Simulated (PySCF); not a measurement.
Isomers of C7H9BO3, mass 152.064 u with the commonest isotopes. Level of theory: PBE0-D3(BJ)/def2-SVP geometry optimisation, gas phase in PySCF 2.14.0. One conformer each, none proved a minimum here; rigid rotors.

**Question.** Order these by radius of gyration √(Σ m r²/M), smallest first.
A. `[CH3:1][O:2][c:3]1[cH:4][cH:5][c:6]([B:7]([OH:8])[OH:9])[cH:10][cH:11]1` with C1–O2–C3–C4 179°, C6–B7–O8–H 2°, C6–B7–O9–H -179°
B. `[OH:1][CH2:2][c:3]1[cH:4][cH:5][c:6]([B:7]([OH:8])[OH:9])[cH:10][cH:11]1` with H–O1–C2–C3 60°, O1–C2–C3–C4 -155°, C6–B7–O8–H 4°, C6–B7–O9–H -179°
C. `[BH:1]1[O:2][CH2:3][CH2:4][C@@H:5]([c:6]2[cH:7][cH:8][cH:9][o:10]2)[O:11]1` with C4–C5–C6–C7 122°, O11–B1–O2–C3 -2°, B1–O2–C3–C4 -25°, O2–C3–C4–C5 52°, C3–C4–C5–C6 -175°

**Answer.** C (2.407 Å), A (2.675 Å), B (2.708 Å).

**Question.** Order these by dipole moment, largest first.
A. `[OH:1][CH2:2][c:3]1[cH:4][cH:5][c:6]([B:7]([OH:8])[OH:9])[cH:10][cH:11]1` with H–O1–C2–C3 60°, O1–C2–C3–C4 -155°, C6–B7–O8–H 4°, C6–B7–O9–H -179°
B. `[CH3:1][O:2][c:3]1[cH:4][cH:5][c:6]([B:7]([OH:8])[OH:9])[cH:10][cH:11]1` with C1–O2–C3–C4 179°, C6–B7–O8–H 2°, C6–B7–O9–H -179°
C. `[BH:1]1[O:2][CH2:3][CH2:4][C@@H:5]([c:6]2[cH:7][cH:8][cH:9][o:10]2)[O:11]1` with C4–C5–C6–C7 122°, O11–B1–O2–C3 -2°, B1–O2–C3–C4 -25°, O2–C3–C4–C5 52°, C3–C4–C5–C6 -175°

**Answer.** B (2.69 D), C (2.52 D), A (2.34 D).

**Question.** Order these by out-of-plane moment Σ m c² = (Ia + Ib − Ic)/2, smallest first.
A. `[CH3:1][O:2][c:3]1[cH:4][cH:5][c:6]([B:7]([OH:8])[OH:9])[cH:10][cH:11]1` with C1–O2–C3–C4 179°, C6–B7–O8–H 2°, C6–B7–O9–H -179° (4-methoxyphenylboronic acid)
B. `[OH:1][CH2:2][c:3]1[cH:4][cH:5][c:6]([B:7]([OH:8])[OH:9])[cH:10][cH:11]1` with H–O1–C2–C3 60°, O1–C2–C3–C4 -155°, C6–B7–O8–H 4°, C6–B7–O9–H -179°
C. `[BH:1]1[O:2][CH2:3][CH2:4][C@@H:5]([c:6]2[cH:7][cH:8][cH:9][o:10]2)[O:11]1` with C4–C5–C6–C7 122°, O11–B1–O2–C3 -2°, B1–O2–C3–C4 -25°, O2–C3–C4–C5 52°, C3–C4–C5–C6 -175°

**Answer.** A (1.87 u·Å²), B (8.67 u·Å²), C (17.48 u·Å²).

```csv
SMILES,point group,Ia (u·Å²),Ib (u·Å²),Ic (u·Å²),κ,μa (D),μb (D),μc (D)
B1OCC[C@@H](c2ccco2)O1,C1,156.25,742.47,863.76,-0.93,1.22,2.20,0.01
OCc1ccc(B(O)O)cc1,C1,158.08,965.73,1106.48,-0.95,0.53,1.93,1.22
COc1ccc(B(O)O)cc1,near Cs,151.87,938.36,1086.48,-0.95,1.35,2.32,0.15
```

Cost: 3 timed runs behind this (PBE0-D3(BJ)/def2-SVP geometry optimisation; inputs of 20 atoms) took 2.9 to 13 min of wall time each, on one thread of Arm Neoverse V2 (where recorded). Some hosts were shared with other jobs.
